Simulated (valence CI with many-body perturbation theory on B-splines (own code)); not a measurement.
Values are calculated unless marked as measured or tabulated.
Lv109+: what the settings do

Method: configuration interaction combined with many-body perturbation theory (CI+MBPT): five valence electrons over a frozen Dirac-Fock core [He], radial functions for each j: 6 s, 6 p, 5 d, 3 f, 1 g, with the one-electron correlation potential Σ1, the two-electron term Σ2, the three-electron term Σ3, Breit, model QED; selected CI, second order for the rest, scaled by the run's own slope (own B-spline code, finite nucleus).

No measured spectrum was set against this ion. As an estimate, large intervals hold to a few tenths of a per cent, small ones and those within an open d or f shell to about a per cent. Among the levels kept, up to 2500 cm⁻¹ of a level comes from second order outside the variational space, and about a tenth of that is noise between levels of different J, which matters for small intervals. The start configuration was taken from a lighter ion of the sequence.

The reference run has the lowest level (2s^2 2p1/2^2 2p3/2) J=3/2 and an ionisation energy of 43804.7 eV. Its largest variational space holds 9998 state functions.

Levels are named by their leading jj configuration (3d3/2^4 stands for four electrons in 3d with j = 3/2), which in mixed levels can hold well under half, so a name can repeat and another be missing.

Changed runs:
A. core polarisation of operators on → off
B. correlating orbitals by l 3 3 3 2 1 → 4 4 3 0 0; shift of the energy in Σ1 (hartree) 0 → 144.4
C. scale of Σ1 1 → 0; scale of Σ2 1 → 0; three-electron term on → off
D. start configuration 2s2 2p3 → 2s2 2p4 (bad on purpose)

Excitation energies of the reference run in eV, and shifts in cm⁻¹:

| Level | Reference | A | B | C |
| --- | --- | --- | --- | --- |
| (2s^2 2p1/2 2p3/2^2) J=3/2 | 13661 | 0 | -818 | -8930 |
| (2s^2 2p1/2 2p3/2^2) J=5/2 | 13669 | 0 | +156 | -8919 |
| (2s^2 2p1/2 2p3/2^2) J=1/2 | 13793 | 0 | +353 | -8921 |
| (2s 2p1/2^2 2p3/2^2) J=5/2 | 14228 | 0 | -1722 | +11606 |
| (2s 2p1/2^2 2p3/2^2) J=1/2 | 14444 | 0 | -570 | +13176 |
| (2s 2p1/2^2 2p3/2^2) J=3/2 | 14449 | 0 | -82 | +15986 |
| (2s^2 2p1/2^2 3s) J=1/2 | 20007 | 0 | -1898 | -1001 |
| (2s^2 2p1/2^2 3p1/2) J=1/2 | 20182 | 0 | -1870 | +2969 |
| (2s^2 2p1/2^2 3p3/2) J=3/2 | 24213 | 0 | -2096 | +89 |
| (2s^2 2p1/2^2 3d3/2) J=3/2 | 24363 | 0 | +658 | -1194 |
| (2s^2 2p1/2^2 3d5/2) J=5/2 | 25128 | 0 | +30 | -1164 |
| (2s^2 2p3/2^3) J=3/2 | 27562 | 0 | -427 | -17006 |
| Ionisation energy (eV) | 43804.7 | 0 | -0.32 | -0.15 |

No effect on these energies: A.

Run D: It gave no result: the electrons of core and valence do not add up to the charge. The program said: "core and valence hold 8 electrons, the ion has 7".

Time and hardware: 4 of the runs behind this took 13 to 16 s of wall time each, on one thread of Intel Xeon Platinum 8175M (Skylake/Cascade Lake). The hosts were shared, so the times are rough.
